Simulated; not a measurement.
Relaxation of fac-W(CS)3(CO)3 (WC6S3O3) with UKS PBE-D4/def2-SVP.

```sh
$ dft run in.yaml --threads 4 --pin off --events-out ev --progress --plain --max-ram 6963MiB
```

```yaml
crystal:
  periodic: [false, false, false]
  atoms:
    - {symbol: W, position_ang: [-0.039657, -0.040032, -0.039998]}
    - {symbol: C, position_ang: [-0.037045, -0.030498, 1.997240]}
    - {symbol: S, position_ang: [-0.009881, 0.003625, 3.559007]}
    - {symbol: C, position_ang: [-0.013010, -0.016768, -2.153127]}
    - {symbol: O, position_ang: [0.019635, 0.015465, -3.308340]}
    - {symbol: C, position_ang: [1.997372, -0.020220, -0.018220]}
    - {symbol: S, position_ang: [3.558543, 0.022370, 0.025664]}
    - {symbol: C, position_ang: [-2.153053, -0.027148, -0.027079]}
    - {symbol: O, position_ang: [-3.308556, -0.000908, 0.000099]}
    - {symbol: C, position_ang: [-0.031953, 1.997146, -0.025453]}
    - {symbol: S, position_ang: [0.002725, 3.558701, 0.011207]}
    - {symbol: C, position_ang: [-0.010670, -2.153249, -0.024085]}
    - {symbol: O, position_ang: [0.025551, -3.308484, 0.003085]}
basis:
  gaussian: {orbitals: def2-SVP}
magnetization: {spin_polarized: true, initial_magnetization: 2}
hamiltonian: {xc: pbe, dispersion: d4}
scf: {lower_state_search: "off"}
output: {orbitals: {seedname: orbitals}}
relax: {f_tol: 0.03, max_steps: 70}
```

Hardware: 4 threads of Arm Neoverse V2 on a shared host. Wall time 85 s, peak host memory 0.9 GiB.

Positions (Å) and forces (eV/Å) at steps 1, 2, 3, 4, 5, 6, 7, 8, 9 of 9:

```xyz
13
step=1 energy=-46648.1112 eV
W    -0.040   -0.040   -0.040    0.032    0.652    0.390
C    -0.037   -0.030    1.997   -0.074   -0.297    0.024
S    -0.010    0.004    3.559    0.038   -0.045    0.418
C    -0.013   -0.017   -2.153    0.324   -0.162   -0.266
O     0.020    0.015   -3.308   -0.094    0.126   -0.188
C     1.997   -0.020   -0.018    0.012    0.010   -0.085
S     3.559    0.022    0.026    0.165   -0.041    0.032
C    -2.153   -0.027   -0.027    0.044   -0.143    0.271
O    -3.309   -0.001    0.000   -0.140    0.063   -0.077
C    -0.032    1.997   -0.025   -0.092   -0.053   -0.378
S     0.003    3.559    0.011   -0.030    0.500   -0.030
C    -0.011   -2.153   -0.024   -0.306   -0.485   -0.271
O     0.026   -3.308    0.003    0.121   -0.126    0.159
13
step=2 energy=-46648.2778 eV
W    -0.031    0.002   -0.013    0.084    0.490    0.620
C    -0.039   -0.106    2.046    0.004   -0.249   -0.399
S    -0.002   -0.144    3.613    0.008   -0.047    0.167
C     0.060    0.003   -2.160   -0.080   -0.085   -0.206
O     0.073    0.064   -3.317    0.058    0.075    0.224
C     2.014   -0.007   -0.013   -0.168    0.075    0.027
S     3.578   -0.007    0.031   -0.032   -0.029   -0.003
C    -2.152   -0.025    0.047    0.112    0.184   -0.060
O    -3.309    0.005    0.054    0.084   -0.063    0.052
C    -0.065    2.060   -0.128   -0.052   -0.576   -0.331
S    -0.064    3.629   -0.158   -0.015    0.227   -0.024
C    -0.061   -2.159   -0.034    0.037   -0.253   -0.156
O    -0.002   -3.314    0.031   -0.040    0.252    0.090
13
step=3 energy=-46648.3797 eV
W    -0.022    0.034    0.033   -0.009    0.436    0.369
C    -0.032   -0.213    2.083    0.062   -0.109   -0.435
S     0.007   -0.318    3.652   -0.016   -0.042   -0.038
C     0.068    0.015   -2.129   -0.126   -0.019   -0.190
O     0.092    0.107   -3.283    0.059    0.023    0.298
C     2.018    0.023    0.017   -0.074    0.020    0.132
S     3.583   -0.006    0.047   -0.102    0.011   -0.027
C    -2.137    0.029    0.080    0.018    0.096   -0.036
O    -3.294    0.044    0.081    0.130   -0.021    0.042
C    -0.090    2.077   -0.252    0.027   -0.552   -0.117
S    -0.112    3.650   -0.346   -0.013   -0.036   -0.024
C    -0.065   -2.145   -0.043    0.113   -0.133    0.041
O    -0.016   -3.297    0.060   -0.068    0.326   -0.015
13
step=4 energy=-46648.4485 eV
W    -0.022    0.071    0.057   -0.028    0.115    0.240
C    -0.013   -0.325    2.072    0.023    0.043   -0.137
S     0.021   -0.514    3.639   -0.008   -0.033   -0.204
C     0.054    0.030   -2.107   -0.050   -0.001   -0.081
O     0.108    0.143   -3.257    0.014   -0.009    0.170
C     2.011    0.058    0.078    0.056    0.038   -0.031
S     3.575    0.021    0.105   -0.094    0.020    0.027
C    -2.127    0.075    0.123   -0.075    0.045   -0.112
O    -3.284    0.079    0.140    0.089    0.003    0.067
C    -0.097    2.073   -0.378    0.056   -0.194    0.078
S    -0.134    3.645   -0.537   -0.007   -0.182   -0.039
C    -0.057   -2.103   -0.028    0.055   -0.037    0.063
O    -0.037   -3.254    0.093   -0.031    0.191   -0.042
13
step=5 energy=-46648.4737 eV
W    -0.026    0.084    0.081    0.040   -0.027   -0.069
C    -0.006   -0.397    2.065   -0.006    0.050    0.105
S     0.031   -0.680    3.620   -0.001   -0.004   -0.225
C     0.046    0.012   -2.076   -0.032    0.019   -0.020
O     0.114    0.119   -3.225    0.005   -0.016    0.048
C     2.006    0.117    0.105    0.072   -0.066    0.044
S     3.569    0.120    0.147   -0.076    0.046    0.003
C    -2.130    0.120    0.143   -0.091   -0.045    0.021
O    -3.286    0.140    0.188    0.082    0.035    0.004
C    -0.079    2.054   -0.430   -0.016    0.161    0.080
S    -0.118    3.616   -0.680    0.015   -0.218   -0.022
C    -0.060   -2.077   -0.020    0.014    0.017    0.065
O    -0.062   -3.228    0.082   -0.006    0.048   -0.034
13
step=6 energy=-46648.4823 eV
W    -0.020    0.085    0.073   -0.060   -0.076    0.042
C    -0.008   -0.423    2.043    0.021   -0.003    0.175
S     0.027   -0.772    3.583   -0.008    0.008   -0.117
C     0.028    0.004   -2.079    0.046    0.000    0.040
O     0.094    0.100   -3.229   -0.023   -0.005   -0.028
C     2.011    0.137    0.138    0.043   -0.036   -0.085
S     3.572    0.188    0.216   -0.077    0.023    0.029
C    -2.124    0.139    0.171   -0.107   -0.007   -0.069
O    -3.277    0.186    0.244    0.129    0.011    0.028
C    -0.071    2.047   -0.450    0.011    0.211    0.009
S    -0.106    3.595   -0.765    0.004   -0.125   -0.006
C    -0.057   -2.067   -0.016    0.027    0.021   -0.022
O    -0.070   -3.219    0.072   -0.005   -0.020    0.004
13
step=7 energy=-46648.4854 eV
W    -0.030    0.083    0.080    0.108   -0.111   -0.089
C    -0.009   -0.434    2.046   -0.032   -0.021    0.099
S     0.030   -0.821    3.575    0.007    0.004   -0.016
C     0.026   -0.005   -2.069   -0.040    0.010    0.017
O     0.082    0.082   -3.220    0.010   -0.003   -0.018
C     2.000    0.143    0.139    0.042    0.033    0.022
S     3.558    0.229    0.237   -0.064   -0.007   -0.007
C    -2.133    0.154    0.173   -0.086    0.014    0.020
O    -3.284    0.225    0.261    0.103   -0.010   -0.016
C    -0.063    2.045   -0.448   -0.026    0.146   -0.016
S    -0.083    3.581   -0.811    0.011   -0.048    0.001
C    -0.041   -2.064   -0.019   -0.060    0.000   -0.002
O    -0.051   -3.218    0.056    0.027   -0.009    0.003
13
step=8 energy=-46648.4868 eV
W    -0.024    0.077    0.080   -0.032   -0.020   -0.077
C    -0.013   -0.441    2.050    0.005   -0.014    0.014
S     0.023   -0.837    3.575   -0.003    0.000    0.018
C     0.011   -0.007   -2.069    0.020    0.003    0.016
O     0.059    0.078   -3.220   -0.010    0.000   -0.006
C     2.005    0.153    0.143    0.004   -0.019    0.022
S     3.559    0.255    0.251   -0.006    0.005   -0.009
C    -2.125    0.158    0.170   -0.033   -0.006    0.046
O    -3.275    0.236    0.260    0.032    0.002   -0.020
C    -0.057    2.045   -0.447    0.007    0.047   -0.011
S    -0.070    3.576   -0.826    0.000   -0.008    0.001
C    -0.046   -2.069   -0.021    0.018    0.011    0.007
O    -0.048   -3.223    0.053   -0.003   -0.001   -0.001
13
step=9 energy=-46648.4872 eV
W    -0.025    0.076    0.078    0.000    0.001   -0.006
C    -0.016   -0.445    2.049    0.000   -0.009    0.003
S     0.018   -0.841    3.575   -0.002    0.003   -0.001
C     0.010   -0.006   -2.070   -0.003    0.003    0.019
O     0.052    0.079   -3.222    0.000   -0.001   -0.005
C     2.003    0.152    0.146   -0.004   -0.007   -0.006
S     3.557    0.258    0.253    0.006    0.002    0.001
C    -2.126    0.158    0.176   -0.001   -0.001   -0.008
O    -3.276    0.239    0.264   -0.001    0.000    0.002
C    -0.054    2.046   -0.450   -0.001    0.005   -0.002
S    -0.062    3.576   -0.833    0.002   -0.007    0.001
C    -0.041   -2.069   -0.021    0.004    0.013    0.003
O    -0.040   -3.223    0.054    0.001   -0.003   -0.001
```

In the def2 sets W takes a core potential; there is no spin–orbit coupling. The name describes the singlet; other states may take another shape. At PBE-D4/def2-SVP a singlet of charge 0 lies 2.17 eV below the triplet, each at its own geometry.
